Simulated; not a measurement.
All-electron atom: Np in [Rn] 5f4 6d1 7s2 (the NIST ground configuration).

All-electron calculation, scalar-relativistic Kohn-Sham, SCAN, spin-unpolarised, spherical densities, finite nucleus; meta-GGA in the generalised Kohn-Sham scheme; Fermi nuclear charge, rms radius 5.7436 fm. Program: a radial shooting solver on a logarithmic mesh with Libxc functionals.

Energy parts (eV):
total: -782398.28
kinetic: 923118.74
electron-nucleus: -1983059.95
Hartree: 290672.45
exchange-correlation: -13129.51

Orbitals (lengths in bohr, moments of r in powers of bohr; <r^-3> diverges for s and p1/2):
[
 {"orbital": "1s", "occ.": "2", "eigenvalue (eV)": "-119153.1", "<r^-3>": "-", "<1/r>": "125.0", "<r>": "0.01344", "<r^2>": "0.0002540"},
 {"orbital": "2s", "occ.": "2", "eigenvalue (eV)": "-22410.19", "<r^-3>": "-", "<1/r>": "29.50", "<r>": "0.05637", "<r^2>": "0.003786"},
 {"orbital": "2p", "occ.": "6", "eigenvalue (eV)": "-18555.45", "<r^-3>": "49770", "<1/r>": "24.49", "<r>": "0.05268", "<r^2>": "0.003404"},
 {"orbital": "3s", "occ.": "2", "eigenvalue (eV)": "-5695.950", "<r^-3>": "-", "<1/r>": "10.87", "<r>": "0.1454", "<r^2>": "0.02423"},
 {"orbital": "3p", "occ.": "6", "eigenvalue (eV)": "-4624.210", "<r^-3>": "12130", "<1/r>": "9.464", "<r>": "0.1499", "<r^2>": "0.02610"},
 {"orbital": "3d", "occ.": "10", "eigenvalue (eV)": "-3704.631", "<r^-3>": "1332", "<1/r>": "8.760", "<r>": "0.1366", "<r^2>": "0.02179"},
 {"orbital": "4s", "occ.": "2", "eigenvalue (eV)": "-1470.375", "<r^-3>": "-", "<1/r>": "4.741", "<r>": "0.3146", "<r^2>": "0.1116"},
 {"orbital": "4p", "occ.": "6", "eigenvalue (eV)": "-1119.095", "<r^-3>": "3208", "<1/r>": "4.167", "<r>": "0.3390", "<r^2>": "0.1304"},
 {"orbital": "4d", "occ.": "10", "eigenvalue (eV)": "-768.4339", "<r^-3>": "322.4", "<1/r>": "3.762", "<r>": "0.3519", "<r^2>": "0.1424"},
 {"orbital": "4f", "occ.": "14", "eigenvalue (eV)": "-400.0531", "<r^-3>": "72.21", "<1/r>": "3.417", "<r>": "0.3474", "<r^2>": "0.1412"},
 {"orbital": "5s", "occ.": "2", "eigenvalue (eV)": "-329.5846", "<r^-3>": "-", "<1/r>": "2.138", "<r>": "0.6539", "<r^2>": "0.4774"},
 {"orbital": "5p", "occ.": "6", "eigenvalue (eV)": "-220.6687", "<r^-3>": "761.8", "<1/r>": "1.848", "<r>": "0.7352", "<r^2>": "0.6062"},
 {"orbital": "5d", "occ.": "10", "eigenvalue (eV)": "-106.0326", "<r^-3>": "63.06", "<1/r>": "1.537", "<r>": "0.8612", "<r^2>": "0.8419"},
 {"orbital": "6s", "occ.": "2", "eigenvalue (eV)": "-50.1115", "<r^-3>": "-", "<1/r>": "0.9157", "<r>": "1.440", "<r^2>": "2.319"},
 {"orbital": "6p", "occ.": "6", "eigenvalue (eV)": "-24.1554", "<r^-3>": "119.7", "<1/r>": "0.7206", "<r>": "1.793", "<r^2>": "3.630"},
 {"orbital": "7s", "occ.": "2", "eigenvalue (eV)": "-4.4896", "<r^-3>": "-", "<1/r>": "0.3207", "<r>": "3.933", "<r^2>": "17.53"},
 {"orbital": "5f", "occ.": "4", "eigenvalue (eV)": "-4.0797", "<r^-3>": "6.178", "<1/r>": "0.9587", "<r>": "1.413", "<r^2>": "2.515"},
 {"orbital": "6d", "occ.": "1", "eigenvalue (eV)": "-2.2493", "<r^-3>": "3.784", "<1/r>": "0.4070", "<r>": "3.200", "<r^2>": "12.32"}
]

The highest occupied level is 6d at -2.249 eV. The density falls to 0.001 e/bohr^3 at r = 5.30 bohr. Summed over all electrons, <r^2> = 101.7 bohr^2, which gives a Langevin (diamagnetic) susceptibility term of -80.6 x 10^-6 cm^3/mol. The electron density at the nucleus is 7.464e+06 e/bohr^3 (large components only). For comparison, the ionisation energy in NIST's Atomic Spectra Database is 6.266 eV (measured). In exact Kohn-Sham theory the highest level is minus the ionisation energy, but local and semilocal functionals leave it too shallow, through self-interaction and a potential that decays too fast; potentials with the right tail come closer.

Beside tabulated values, note that spin-unpolarised runs miss the spin-polarisation part of the exchange energy of open shells, and scalar-relativistic runs lack spin-orbit coupling.

Run time: the calculation behind this took 5.4 s (wall time) on one thread (processor not recorded).
